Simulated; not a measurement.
# Ligand exchange: CH4O2Si + SiH2(SiH3)F → Si2H4O2 + SiH2(CH3)F

Species: CH4O2Si `CO[Si]O`, singlet; SiH2(SiH3)F, singlet; Si2H4O2 `O[Si]O[SiH3]`, singlet; SiH2(CH3)F, singlet. The partners trade CH3 for SiH3: O–CH3 and Si–SiH3 bonds give way to O–SiH3 and Si–CH3.

Shapes, held fixed at every level: PBE0-D4/def2-TZVP. Flexible molecules stand in one conformer, not always the lowest. Programs: an electronic-structure code. The zero-point and thermal change to 298 K, harmonic and unscaled (PBE0-D4/def2-TZVP), is -1.9 kJ/mol.

Q: Estimate ΔH(298 K) of this reaction.

A: The highest level, CCSD(T)/CBS estimate, gives ΔH(298 K) = -213.8 kJ/mol; the levels span -217.2 to -183.4. The column of differences is taken from that level and isn't an error. No measured value is set beside it here. The CBS estimate extrapolates MP2 from def2-TZVPP and def2-QZVPP and adds CCSD(T) − MP2 in the triple-zeta set, cores frozen.

```tsv
level	kind	ΔH(298 K) (kJ/mol)	less CCSD(T)/CBS estimate
SPW92/def2-TZVPP	LDA	-185.5	+28.3
PBE-D4/def2-TZVPP	GGA	-183.4	+30.4
BHLYP-D4/def2-TZVPP	global hybrid	-217.2	-3.4
MP2/def2-SVP	perturbation theory	-206.3	+7.5
CCSD/def2-SVP	coupled cluster or CI	-193.8	+20.0
CCSD/def2-TZVPP	coupled cluster or CI	-213.7	+0.1
CCSD(T)/CBS estimate	coupled cluster or CI	-213.8	0.0
```

Cost: 24 of the runs behind this (inputs of 8 atoms) needed 0.9 to 85 s of wall time each (median 2.1 s), on 2 threads of AMD EPYC 7R13 (where recorded), plus one NVIDIA H100 GPU for 2 of the runs. Some hosts and some GPUs were shared, so the times are rough. The program was a development build.
